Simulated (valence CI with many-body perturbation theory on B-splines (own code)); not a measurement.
Md LXXIX: what the settings do

Calculated by valence CI with perturbative core correlation (CI+MBPT): five valence electrons over a frozen Dirac-Fock core [Ar], radial functions for each j: 6 s, 6 p, 5 d, 5 f, 1 g, with the one-electron correlation potential Σ1 (screened to all orders), the two-electron term Σ2, the three-electron term Σ3, Breit, model QED; selected single and double excitations, second order for the rest, scaled by the run's own slope (own B-spline code, finite nucleus).

The last digits are not significant, and no measured levels were compared; by estimate large intervals hold to a few tenths of a per cent, small ones and those within an open d or f shell to about a per cent. Only levels of the ground parity were solved; by the run's estimate the other parity begins above the list, which can be wrong where configurations are misplaced.

The reference run has the lowest level (3d3/2^4 3d5/2) J=5/2 and an ionisation energy of 10407.3 eV. Its largest variational space holds 9997 state functions.

Levels are named by their leading jj configuration (3d3/2^4 stands for four electrons in 3d with j = 3/2), which in mixed levels can hold well under half, so a name can repeat and another be missing. Letters in brackets count levels of one name in rising energy.

Changed runs:
A. core polarisation of operators on → off
B. box radius (bohr) 1.4507 → 1.52; screening of Σ1 on → off
C. hole-hole ladder in Σ2 on → off
D. correlating orbitals by l 3 3 3 3 1 → 2 2 1 1 0; natural orbitals for correlation on → off (bad on purpose)

Excitation energies of the reference run in cm⁻¹, and shifts in cm⁻¹:

```json
{"Level": "(3d3/2^3 3d5/2^2) J=5/2 [a]", "Reference": "2335620", "A": "0", "B": "+438", "C": "-4985", "D": "-2153"}
{"Level": "(3d3/2^3 3d5/2^2) J=11/2", "Reference": "2450790", "A": "0", "B": "+436", "C": "-8899", "D": "-1780"}
{"Level": "(3d3/2^3 3d5/2^2) J=7/2 [a]", "Reference": "2455520", "A": "0", "B": "+437", "C": "-4856", "D": "-1183"}
{"Level": "(3d3/2^3 3d5/2^2) J=3/2 [a]", "Reference": "2493860", "A": "0", "B": "+439", "C": "-729", "D": "-649"}
{"Level": "(3d3/2^3 3d5/2^2) J=9/2", "Reference": "2537270", "A": "0", "B": "+438", "C": "-6041", "D": "-693"}
{"Level": "(3d3/2^3 3d5/2^2) J=5/2 [b]", "Reference": "2597330", "A": "0", "B": "+440", "C": "-1421", "D": "+56"}
{"Level": "(3d3/2^3 3d5/2^2) J=7/2 [b]", "Reference": "2643280", "A": "0", "B": "+440", "C": "-2913", "D": "+251"}
{"Level": "(3d3/2^3 3d5/2^2) J=1/2", "Reference": "2676710", "A": "0", "B": "+444", "C": "+795", "D": "+867"}
{"Level": "(3d3/2^3 3d5/2^2) J=3/2 [b]", "Reference": "2897690", "A": "0", "B": "+446", "C": "+9258", "D": "+3039"}
{"Level": "Ionisation energy (eV)", "Reference": "10407.3", "A": "0", "B": "-0.039", "C": "-0.5", "D": "-0.7"}
```

No effect on these energies: A.

Run times: 5 timed runs behind this took 14 to 21 s of wall time each (median 20 s), on one thread of Arm Neoverse V1. The hosts were shared with other jobs.
